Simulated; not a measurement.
Reactions of C2H9NSi2, SMILES `C=N[SiH](C)[SiH3]`.

Calculated with an electronic-structure code (gas phase, PBE0-D4/def2-TZVP geometries, no zero-point term in ΔE). CBS: MP2 limit from def2 TZ/QZ plus the TZ coupled-cluster correction, frozen cores. Functionals use def2-TZVPP. B3LYP here is the variant with VWN-RPA as its local correlation; programs differ in this. For Mg outer-core shells are correlated without core-valence functions, which leaves a few kJ/mol of doubt a bond. Each species was taken in one conformer, which may not be the lowest.

| reaction | B3LYP-D4 (kJ/mol) | CCSD(T)/CBS(def2) (kJ/mol) |
| --- | --- | --- |
| `C=N[SiH](C)[SiH3]` + `Cl[SiH]1[CH2][AlH]1` → `[SiH3][SiH]1[CH2][AlH]1` + `C=N[SiH](C)Cl` | -40 | -43 |
| `C=N[SiH](C)[SiH3]` + `CC(=S)[NH][AlH2]` → `C[SiH]([SiH3])[NH][AlH2]` + `C=NC(C)=S` | 0 | -3 |
| `C=N[SiH](C)[SiH3]` + `N[SiH2]CF` → `C[SiH]([SiH3])CF` + `C=N[SiH2]N` | -10 | -12 |
| `C=N[SiH](C)[SiH3]` + `NB(N)O` → `NB(N)O[SiH3]` + `C=N[SiH2]C` | -99 | -100 |
| `C=N[SiH](C)[SiH3]` + `C[O][Mg][OH]` → `C[O][Mg][O][SiH3]` + `C=N[SiH2]C` | -123 | -130 |

Largest T1 diagnostic: 0.017, for `C=NC(C)=S`.

Wall times of runs on species here: PBE0-D4/def2-TZVP vibrational analysis (10 runs), 79 s to 3.8 min each. They ran on 2 to 4 threads of various AMD EPYC, Arm Neoverse and Intel Xeon processors (where recorded). Some shared hosts; development build.
